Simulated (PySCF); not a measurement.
A PySCF script (with the pyscf-properties extension) for the NMR shieldings of SMILES NB(Br)NC1CCC1, C4H10BBrN2, on a GFN2-xTB geometry:

```python
import basis_set_exchange as bse
import numpy as np
from pyscf import gto, dft
from pyscf.prop import nmr

atoms = """
N     2.633431    1.001349   -0.356690
B     2.262517   -0.342757   -0.444374
Br    3.632589   -1.616323   -0.845921
N     0.966540   -0.837219   -0.263268
C    -0.244161   -0.131839    0.045017
C    -1.472262   -0.429956   -0.842583
C    -2.323583   -0.607564    0.424030
C    -1.043396   -0.620110    1.273319
H     2.002070    1.751566   -0.143325
H     3.578903    1.310817   -0.498882
H     0.813791   -1.833356   -0.342482
H    -0.024246    0.935531    0.095749
H    -1.353636   -1.353584   -1.406060
H    -1.773392    0.362508   -1.523402
H    -2.929906   -1.509411    0.466252
H    -2.957201    0.252208    0.629393
H    -1.029195    0.032149    2.143380
H    -0.747622   -1.622451    1.578191
"""
names = dict.fromkeys(["N", "B", "Br", "C", "H"], "pcSseg-1")
basis = {el: gto.basis.parse(bse.get_basis(n, elements=[el], fmt="nwchem")) for el, n in names.items()}
mol = gto.M(atom=atoms, basis=basis, charge=0, verbose=0)
mf = dft.RKS(mol, xc="PBE0")
mf.grids.level = 2
mf.grids.alignment = dft.numint.BLKSIZE   # the property module wants whole blocks of grid points
mf.conv_tol = 1e-9
mf.kernel()

calc = nmr.RKS(mf)   # GIAO
C = mf.mo_coeff
Co = C[:, mf.mo_occ > 0]
resp = mf.gen_response(singlet=True, hermi=2)
def vind(x):   # induced exchange potential for any number of trial vectors
    d = np.einsum("pi,xij,qj->xpq", C, 2 * x.reshape(-1, C.shape[1], Co.shape[1]), Co, optimize=True)
    return np.einsum("xpq,pi,qj->xij", resp(d - d.transpose(0, 2, 1)), C, Co, optimize=True).ravel()
mo1, _ = nmr.rhf.solve_mo1(calc, with_cphf=vind)
sigma = calc.kernel(mo1)
for i, s in enumerate(sigma):   # ppm
    print("%2d %-2s %9.2f" % (i, mol.atom_pure_symbol(i), np.trace(s) / 3))
```

**Question.** Give the expected output.

**Answer.** 
```
 0 N     201.08
 1 B      76.79
 2 Br   2596.02
 3 N     146.10
 4 C     137.28
 5 C     151.28
 6 C     173.70
 7 C     151.10
 8 H      29.35
 9 H      29.04
10 H      28.89
11 H      28.38
12 H      29.90
13 H      29.16
14 H      30.03
15 H      30.08
16 H      29.16
17 H      29.89
```

These numbers come from an equivalent density-fitted implementation of the same equations, which agrees with the script to about 0.01 ppm for H and up to a few tenths of a ppm for heavy atoms, so last digits may differ.

Relativistic effects, spin–orbit coupling among them, are left out; they matter for Br and for the light atoms bonded to it.

Size and cost of the density-fitted run: 210 basis functions, 41 s wall time on 1 thread of an Arm Neoverse V2, shared host; peak memory 1 GiB.
